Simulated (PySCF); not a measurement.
# How methods differ on the ionisation energy of Hs⁷⁵⁺

Hs⁷⁵⁺ [Ar] 3d10 4s2 4p3 (4S) → Hs⁷⁶⁺ [Ar] 3d10 4s2 4p2 (3P), as a difference of total energies. Calculation: PySCF 2.14, in an even-tempered Gaussian basis (17 s from 15 bohr⁻², ratio 2.5; 14 p from 19 bohr⁻², ratio 2.5; 7 d from 34 bohr⁻², ratio 2.5; 4 f from 87 bohr⁻², ratio 2.7; 4 g from 130 bohr⁻², ratio 2.7); the spin-free X2C one-electron Hamiltonian (Gaussian nucleus). Correlated levels: outer shells: [Ne] frozen; virtual orbitals above 40 to 60 times the deepest correlated orbital energy dropped. The calculations carry no spin-orbit coupling.

```csv
method,ionisation energy (eV)
UHF,6198.2
LDA,6199.0
PBE,6198.5
PBE0,6198.8
r2SCAN,6200.0
M06,6197.9
TPSS,6198.7
MP2 (outer shells),6199.5
SCS-MP2 (outer shells),6199.1
```

Spin-orbit coupling is strong in these open shells (close to jj coupling). The scalar numbers leave it out and a first-order estimate fails, so it can dominate the gap to the real levels.

Breit and QED terms and the two-electron picture change are absent.

For comparison: 5980 ± 100 eV (theoretical estimate listed by NIST; NIST Atomic Spectra Database, ionization energies).
